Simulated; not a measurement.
# Worked example: SiH(CH3)2Br + CHI3 → SiH(CH3)2I + CHBrI2

Gas-phase species: SiH(CH3)2Br, singlet; CHI3 (iodoform) `IC(I)I`, singlet; SiH(CH3)2I, singlet; CHBrI2 (bromodiiodomethane) `BrC(I)I`, singlet. The partners trade Br for I: Si–Br and C–I bonds give way to Si–I and C–Br.

Shapes, held fixed at every level: PBE0-D4/def2-TZVP. Programs: an electronic-structure code. The zero-point and thermal change to 298 K, harmonic and unscaled (PBE0-D4/def2-TZVP), is +0.3 kJ/mol.

At CCSD(T)/def2-TZVPP; 1 Eh = 2625.50 kJ/mol:

| species | energy (Eh) |
| --- | --- |
| SiH(CH3)2Br | -2942.113401 |
| CHI3 | -930.038845 |
| SiH(CH3)2I | -666.538225 |
| CHBrI2 | -3205.606009 |

Task: Work out ΔH(298 K) of the reaction at this level.

Result: 
1. Products less reactants: (-666.538225) + (-3205.606009) − [(-2942.113401) + (-930.038845)] = 0.008012 Eh = +21.0 kJ/mol.
2. With the thermal change: +21.0 + (+0.3) = +21.3 kJ/mol.

Other levels give +15.4 (SPW92/def2-TZVPP) to +21.3 kJ/mol (B2PLYP/def2-TZVPP). No measured value is set beside it here. For atoms past krypton def2 sets carry core potentials with scalar relativity. Relativity is left out for Br. Outer-core shells of Br, I are correlated, in sets that cover them unevenly.

Cost: 28 timed runs behind this (inputs of 5 to 11 atoms) needed 1.1 s to 4.8 min of wall time each (median 8.8 s), on 4 threads of various Arm Neoverse and Intel Xeon processors (where recorded). Some hosts were shared, so the times are rough. The program was a development build.
